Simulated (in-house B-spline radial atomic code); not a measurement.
Ionising Am LXVIII (Am67+) with different functionals

Computed with a radial B-spline atomic code at the basis-set limit: scalar-relativistic (spin-free X2C) Hamiltonian, Fermi nucleus of rms radius 5.9048 fm, spin-polarised at highest spin, spherical fractional occupations for the functionals. The ionisation energy is the difference of two self-consistent energies, [Ar] 3d10 → [Ar] 3d9, without Breit or QED terms; ε is the level of the shell that loses the electron (its least bound occupied spin orbital). There is no spin-orbit coupling in this Hamiltonian.

```json
{"method": "LDA exchange-only", "rung": "LDA", "ΔSCF (eV)": "?", "-ε(3d) (eV)": "?"}
{"method": "LDA PW92", "rung": "LDA", "ΔSCF (eV)": "8133.6", "-ε(3d) (eV)": "8045.6"}
{"method": "OLYP", "rung": "GGA", "ΔSCF (eV)": "8143.5", "-ε(3d) (eV)": "8055.8"}
{"method": "PBEsol", "rung": "GGA", "ΔSCF (eV)": "8133.9", "-ε(3d) (eV)": "8045.9"}
{"method": "BP86", "rung": "GGA", "ΔSCF (eV)": "8135.4", "-ε(3d) (eV)": "8047.4"}
{"method": "RPBE", "rung": "GGA", "ΔSCF (eV)": "?", "-ε(3d) (eV)": "?"}
{"method": "PW91", "rung": "GGA", "ΔSCF (eV)": "8135.4", "-ε(3d) (eV)": "8047.5"}
```

(1) What does LDA exchange-only give?

(2) What does RPBE give?

(3) How do they compare with the NIST value?

Results:

(1) ΔSCF 8129.8 eV, and -ε(3d) = 8041.9 eV.

(2) ΔSCF 8134.8 eV, and -ε(3d) = 8046.9 eV.

(3) NIST lists 8040 eV ± 40 (tabulated theory, ground level to ground level). Errors run from +89.8 to +103.5 eV. The correlated functionals all miss on the same side by more than they spread, so the cause is common to them (spin-orbit coupling, Breit-QED terms, multiplet and fine-structure energies, or a listed next ion that isn't the cheapest removal here) and closeness doesn't rank the functionals.

Time and hardware: 7 timed runs behind this needed 0.13 to 0.25 s of wall time each (median 0.14 s), on one thread (processor not recorded).
